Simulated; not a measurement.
Starting geometry of a relaxation: [InF2]+, start shape: linear.

```xyz
3

In     0.0000     0.0000     0.0000
F      0.0000     0.0000     1.9739
F      0.0000     0.0000    -1.9739
```
Charge +1, spin multiplicity 1.

Describe the outcome of relaxing it with PBE/def2-TZVP with def2 ECPs, restricted as run.

After 5 energy evaluations the energy has fallen by 24.82 kJ/mol and the intended bonds are there, in a shape that is linear. The end point (D∞h): minimum.

Final geometry:
Bond lengths (Å): In1–F2 1.865, In1–F3 1.865; angles (°): F2–In1–F3 180.0.

Bonds are judged by distance (1.2 times the sum of covalent radii, 1.32 for bridging hydrogen, 1.5 where pieces are held stiffly; atoms across a flat four-ring of two O, N, S or halogen bridges, and doubly bridged s-block atoms, are not joined).

The first relaxation and Hessian took roughly 27 core-seconds.
